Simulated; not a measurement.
`C[B]([GeH3])[AlH][F]` + CH₃OH → `C[BH][GeH3]` + `C[O][AlH][F]` at 600 K and 1 bar (formal exchange of groups at a B–Al bond).

Isolated molecules relaxed with PBE0-D4/def2-TZVP; ΔE leaves out vibrations. CCSD(T)/CBS adds triple-zeta CCSD(T) − MP2 to the extrapolated MP2 energy (def2 sets, frozen cores). This one scheme is used for every species. For Ge outer-core shells are correlated without core-valence functions, which leaves a few kJ/mol of doubt a bond. Scalar relativity is left out up to krypton. Each species was taken in one conformer, which may not be the lowest.

| species | CCSD(T)/CBS energy (Eh) | H − E (kJ/mol) | S (J/(mol·K)) |
| --- | --- | --- | --- |
| `C[B]([GeH3])[AlH][F]` | -2485.01821 | 267.8 | 530.8 |
| CH₃OH | -115.61712 | 163.6 | 277.3 |
| `C[BH][GeH3]` | -2143.14307 | 241.6 | 409.9 |
| `C[O][AlH][F]` | -457.55503 | 184.3 | 393.8 |

H − E and S are ideal-gas, rigid-rotor, harmonic terms from PBE0-D4/def2-TZVP, for one conformer and one mirror image of each species. 1 Eh = 2625.50 kJ/mol, R = 8.31446 J/(mol·K).

Problem. By hand: ΔE, ΔH, ΔS and ΔG.

Solution. ΔE = (-2143.14307) + (-457.55503) − (-2485.01821) − (-115.61712) = -0.06277 Eh = -164.8 kJ/mol. Δ(H − E) = 241.6 + 184.3 − 267.8 − 163.6 = -5.5, so ΔH = -170.3 kJ/mol. ΔS = 409.9 + 393.8 − 530.8 − 277.3 = -4.4 J/(mol·K). ΔG = -170.3 − 600 × (-4.4)/1000 = -167.7 kJ/mol.

Problem. By hand: the equilibrium constant, and the temperature at which ΔG would vanish if ΔH and ΔS stayed fixed.

Solution. log₁₀ K = −ΔG/(RT ln 10) = 14.6. ΔG = 0 at ΔH/ΔS = 38705 K, far beyond where these terms or the molecules hold.

The number of gas molecules stays the same, so ΔS is small and ΔH decides. A doubt of 5 kJ/mol in ΔE shifts log₁₀ K by 0.4 here. Other conformers and mirror images would add mixing entropy, several J/(mol·K) or more a flexible species. Modes under 60 cm⁻¹, often nearly free rotors, make the harmonic entropy too high. These are equilibria of isolated gas molecules and say nothing of rates. Largest T1 diagnostic: 0.013 (customary marks: 0.02 for closed shells, 0.045 for open ones).

Wall times of runs on species here (6 to 12 atoms): PBE0-D4/def2-TZVP relaxation (4 runs), 6 to 54 s each; PBE0-D4/def2-TZVP vibrational analysis (4 runs), 29 s to 4.2 min each. They ran on 2 to 4 threads of Arm Neoverse V1 (where recorded). Some hosts were shared with other jobs. The program was a development build.
